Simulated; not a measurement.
Values are calculated unless marked as measured or tabulated.
Exchange energies: the exact (Fock) value of the Kohn-Sham orbitals and density-functional approximations, in hartree. Species: Ag [Kr] 4d10 5s1; Fr4+ [Hg] 6p3. Level of theory: non-relativistic Kohn-Sham, exchange-only PBE, spin-polarised, spherical densities, point nucleus (a radial shooting solver on a logarithmic mesh with Libxc functionals). Every spin shell is full or empty, so the densities are truly spherical. Functionals are evaluated on that one density, not self-consistently.

| functional | Ag | Fr4+ |
|---|---|---|
| exact | -143.808 | -393.230 |
| LDA | -136.73 | -378.64 |
| PBEsol | -140.55 | -386.24 |
| RPBE | -143.56 | -392.19 |
| PW86 | -143.66 | -391.44 |
| WC | -142.61 | -390.71 |
| SOGGA | -140.53 | -386.21 |
| APBE | -144.35 | -393.98 |
| TPSS | -143.50 | -391.33 |
| revTPSS | -142.57 | -389.57 |
| SCAN | -144.12 | -393.28 |
| r2SCAN | -143.73 | -392.34 |
| MS2 | -143.06 | -390.47 |
| Tao-Mo | -142.74 | -389.82 |

Of two timed runs behind this, the shorter needed 0.26 s of wall time and the longer 0.34 s, on one thread (processor not recorded).
